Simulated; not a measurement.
S, configuration [Ne] 3s1 3p4 3d1 (not the ground configuration).

All-electron calculation, Dirac Kohn-Sham, BLYP, spin-unpolarised, spherical densities, finite nucleus; open shells are shared between the two j in proportion to 2j + 1; Fermi nuclear charge, rms radius 3.2611 fm. Program: a radial shooting solver on a logarithmic mesh with Libxc functionals.

Energy parts (eV):
part                      energy
total                 -10843.168
kinetic                10892.150
electron-nucleus      -25755.528
Hartree                 4710.990
exchange-correlation    -690.781

Orbitals (lengths in bohr, moments of r in powers of bohr; r(90%) holds 90 % of the orbital's charge):
[
 {"orbital": "1s1/2", "occ.": "2", "eigenvalue (eV)": "-2415.581", "r(90%)": "0.173", "small-component weight": "3.23e-03"},
 {"orbital": "2s1/2", "occ.": "2", "eigenvalue (eV)": "-219.5801", "r(90%)": "0.751", "small-component weight": "4.92e-04"},
 {"orbital": "2p1/2", "occ.": "2", "eigenvalue (eV)": "-165.4505", "r(90%)": "0.735", "small-component weight": "4.72e-04"},
 {"orbital": "2p3/2", "occ.": "4", "eigenvalue (eV)": "-164.1828", "r(90%)": "0.738", "small-component weight": "4.68e-04"},
 {"orbital": "3s1/2", "occ.": "1", "eigenvalue (eV)": "-23.1061", "r(90%)": "2.46", "small-component weight": "7.97e-05"},
 {"orbital": "3p1/2", "occ.": "1.33333", "eigenvalue (eV)": "-12.3372", "r(90%)": "2.96", "small-component weight": "6.05e-05"},
 {"orbital": "3p3/2", "occ.": "2.66667", "eigenvalue (eV)": "-12.2360", "r(90%)": "2.98", "small-component weight": "6.01e-05"},
 {"orbital": "3d3/2", "occ.": "0.4", "eigenvalue (eV)": "-0.4708", "r(90%)": "13.1", "small-component weight": "7.15e-06"},
 {"orbital": "3d5/2", "occ.": "0.6", "eigenvalue (eV)": "-0.4702", "r(90%)": "13.1", "small-component weight": "7.13e-06"},
 {"orbital": "4s1/2", "occ.": "0", "eigenvalue (eV)": "-2.2204", "r(90%)": "8.57", "small-component weight": "8.78e-06"},
 {"orbital": "4p1/2", "occ.": "0", "eigenvalue (eV)": "-0.9622", "r(90%)": "12.6", "small-component weight": "4.26e-06"},
 {"orbital": "4p3/2", "occ.": "0", "eigenvalue (eV)": "-0.9574", "r(90%)": "12.6", "small-component weight": "4.24e-06"}
]

The highest occupied level is 3d5/2 at -0.470 eV. The configuration is held as typed, so some empty levels lie below it. The electron density at the nucleus is 2940 e/bohr^3. The density falls to 0.001 e/bohr^3 at r = 4.13 bohr.

Run on one thread of a shared host, so times are rough (Arm Neoverse N1): 0.17 s of CPU time, 0.17 s wall, 19 iterations on 2381 mesh points.
